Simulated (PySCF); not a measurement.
Finite-field polarisability of O⁻ (oxygen, charge -1)

[He] 2s2 2p5, 2P determinant. Calculation: PySCF 2.14, in dyall-acv3z; the non-relativistic Hamiltonian (point nucleus). Frozen: 1s2. Energy changes in a uniform field (μhartree):

```tsv
axis	F (au)	HF	MP2	CCSD	CCSD(T)
x	0.0049	-99.599	-117.593	-115.630	-119.499
x	0.0098	-398.614	-470.821	-463.005	-478.569
y	0.0037	-101.602	-127.234	-124.590	-133.942
y	0.0074	-407.605	-509.472	-499.484	-536.931
```

By symmetry the remaining axis equals y.

Q: Derive α along x at CCSD(T) from the two fields.

A: With ΔE = −αF²/2 − γF⁴/24, α = −(16 ΔE(F) − ΔE(2F))/(6F²) = 9.950 bohr³.

Q: And the mean polarisability at each level?

A: The components xx, yy, zz at CCSD(T) are 9.950, 19.55, 19.55, the third axis being equal by symmetry to one of the two computed. Means: HF 12.65, MP2 15.65, CCSD 15.33, CCSD(T) 16.35 bohr³.

The polarisability of an anion needs two sets of diffuse s and p functions; this basis lacks them, so these values show the method and not the converged property.
